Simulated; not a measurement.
The numbers below are computed, except where a source is named.
All-electron atom: Md26+ in [Xe] 4f14 5d7. Code: a radial shooting solver on a logarithmic mesh with Libxc functionals. Model: scalar-relativistic Kohn-Sham, PBE, spin-polarised, spherical densities, finite nucleus; open shells are filled with parallel spins first (spin-orbit coupling, left out, can overturn this in heavy ions); Fermi nuclear charge, rms radius 5.89 fm (estimated from 0.836 A^(1/3) + 0.57 fm).

Unscreened Slater integrals over Kohn-Sham orbitals (hartree). They are taken over the spin-up orbitals.

\begin{tabular}{lr}
integral & value \\ \hline
F0(5d,5d) & 1.3746 \\
F2(5d,5d) & 0.73093 \\
F4(5d,5d) & 0.50597 \\
F0(5d,5p) & 1.4317 \\
F2(5d,5p) & 0.75866 \\
G1(5d,5p) & 0.95527 \\
G3(5d,5p) & 0.60959 \\
F0(5d,5s) & 1.4912 \\
G2(5d,5s) & 0.68284 \\
F0(5p,5p) & 1.5001 \\
F2(5p,5p) & 0.80908 \\
F0(5p,5s) & 1.5726 \\
G1(5p,5s) & 1.0297 \\
F0(5s,5s) & 1.6632 \\
\end{tabular}

Derived for the open shells (J is the average intra-shell exchange parameter used in DFT+U). 5d: Racah B = F2/49 - 5 F4/441 = 0.009180 hartree, C = 35 F4/441 = 0.04016 hartree, C/B = 4.37, F4/F2 = 0.692, J = (F2 + F4)/14 = 0.08835 hartree.

Run time: the run behind this took 0.26 s (wall time) on one thread (processor not recorded).
